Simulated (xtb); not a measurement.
C$_{3}$H$_{9}$OSi, charge +1, singlet, from a rough starting geometry (a state made from the parent by changing its charge); xtb with GFN2-xTB.

Here is a job for xtb.
```
$ xtb mol.xyz --gfn 2 --chrg 1 --opt vtight --json

# file mol.xyz
14

C      2.30926098    -0.75405195     0.04061823
C      1.19426162    -0.27658138    -0.75769389
O      0.35939293     0.67147218    -0.03823348
Si    -0.97912045     1.08704290     0.59734941
C     -2.67810777     0.29026036     0.20064450
H      2.95454909    -1.37094895    -0.55513656
H      1.86071104    -1.42937409     0.81475713
H      2.82471750     0.04170433     0.51986862
H      1.58740815     0.43042281    -1.63799966
H      0.51712135    -1.04685331    -1.30926127
H     -0.68332347     2.19089776     1.50307527
H     -2.61480180    -0.81818560     0.16129482
H     -3.37106206     0.46897732     1.05341590
H     -3.08381537     0.68729562    -0.65070838
```

Task: What does xtb print? Leave out banner, timings and long lists.

Result: 
```
   ID    Z sym.   atoms
    1    6 C      1, 2, 5
    2    8 O      3
    3   14 Si     4
    4    1 H      6-14

           -------------------------------------------------
          |                Calculation Setup                |
           -------------------------------------------------

           -------------------------------------------------
          |                 G F N 2 - x T B                 |
           -------------------------------------------------

          ...................................................
          :                      SETUP                      :
          :.................................................:
          :  # basis functions                  35          :
          :  # atomic orbitals                  34          :
          :  # shells                           20          :
          :  # electrons                        30          :
          :  max. iterations                   250          :
          :  Hamiltonian                  GFN2-xTB          :
          :  restarted?                      false          :
          :  GBSA solvation                  false          :
          :  PC potential                    false          :
          :  electronic temp.          300.0000000     K    :
          :  accuracy                    1.0000000          :
          :  -> integral cutoff          0.2500000E+02      :
          :  -> integral neglect         0.1000000E-07      :
          :  -> SCF convergence          0.1000000E-05 Eh   :
          :  -> wf. convergence          0.1000000E-03 e    :
          :  Broyden damping             0.4000000          :
          :  net charge                          1          :
          :  unpaired electrons                  0          :
          ...................................................

 iter      E             dE          RMSdq      gap      omega  full diag
   1    -16.5223009 -0.165223E+02  0.652E+00    5.38       0.0  T
   2    -16.6012685 -0.789676E-01  0.589E+00    3.69       1.0  T
   3    -16.6083064 -0.703794E-02  0.368E+00    3.84       1.0  T
   4    -16.6026781  0.562833E-02  0.146E+00    2.92       1.0  T
   5    -16.6105522 -0.787414E-02  0.472E-01    3.61       1.0  T
   6    -16.6109021 -0.349857E-03  0.232E-01    3.49       1.0  T
   7    -16.6109424 -0.402830E-04  0.145E-01    3.53       1.0  T
   8    -16.6109652 -0.228384E-04  0.332E-02    3.57       1.0  T
[...]
 * total energy  :   -16.4298686 Eh     change       -0.1545014E-06 Eh
 * total energy  :   -16.4298687 Eh     change       -0.1439837E-06 Eh
 * total energy  :   -16.4298690 Eh     change       -0.2090618E-06 Eh
 * total energy  :   -16.4298693 Eh     change       -0.3292474E-06 Eh
 * total energy  :   -16.4298697 Eh     change       -0.3678620E-06 Eh
 * total energy  :   -16.4298700 Eh     change       -0.3265673E-06 Eh
 * total energy  :   -16.4298704 Eh     change       -0.3757621E-06 Eh
 * total energy  :   -16.4298709 Eh     change       -0.5782617E-06 Eh
 * total energy  :   -16.4298716 Eh     change       -0.6774359E-06 Eh
 * total energy  :   -16.4298721 Eh     change       -0.4460835E-06 Eh
 * total energy  :   -16.4298722 Eh     change       -0.1490891E-06 Eh
 * total energy  :   -16.4298723 Eh     change       -0.5239676E-07 Eh
   *** GEOMETRY OPTIMIZATION CONVERGED AFTER 137 ITERATIONS ***
         :: total energy             -16.429872258196 Eh    ::
[...]
    14   1 H        0.924     0.129     1.543     1.943

 Mol. C6AA /au·bohr⁶  :       1843.578243
 Mol. C8AA /au·bohr⁸  :      59418.157983
 Mol. α(0) /au        :         73.611570

Wiberg/Mayer (AO) data.
largest (>0.10) Wiberg bond orders for each atom

 ---------------------------------------------------------------------------
     #   Z sym  total        # sym  WBO       # sym  WBO       # sym  WBO
 ---------------------------------------------------------------------------
     1   6 C    3.983 --     2 C    1.022     8 H    0.982     7 H    0.981
                             6 H    0.971
     2   6 C    3.879 --     1 C    1.022     9 H    0.956    10 H    0.955
                             3 O    0.894
     3   8 O    2.573 --     4 Si   1.553     2 C    0.894
     4  14 Si   3.727 --     3 O    1.553     5 C    1.067    11 H    0.871
     5   6 C    3.981 --     4 Si   1.067    14 H    0.940    12 H    0.930
                            13 H    0.921
     6   1 H    0.990 --     1 C    0.971
     7   1 H    0.995 --     1 C    0.981
     8   1 H    0.995 --     1 C    0.982
     9   1 H    0.990 --     2 C    0.956
    10   1 H    0.991 --     2 C    0.955
    11   1 H    0.993 --     4 Si   0.871
    12   1 H    0.982 --     5 C    0.930
    13   1 H    0.980 --     5 C    0.921
    14   1 H    0.983 --     5 C    0.940
 ---------------------------------------------------------------------------

Topologies differ in total number of bonds
Writing topology from bond orders to xtbtopo.mol

molecular dipole:
                 x           y           z       tot (Debye)
 q only:       -1.227       1.101       0.263
   full:       -1.355       1.262       0.302       4.767
molecular quadrupole (traceless):
                xx          xy          yy          xz          yz          zz
 q only:        8.551      -5.093      -0.548      -2.196       1.848      -8.003
  q+dip:        7.823      -4.606       0.029      -1.942       2.064      -7.852
   full:        7.130      -6.151      -1.268      -2.076       1.391      -5.862

optimized geometry written to: xtbopt.xyz

           -------------------------------------------------
          | TOTAL ENERGY              -16.429872258196 Eh   |
          | GRADIENT NORM               0.000047036366 Eh/α |
          | HOMO-LUMO GAP               3.932623894285 eV   |
           -------------------------------------------------

normal termination of xtb
```
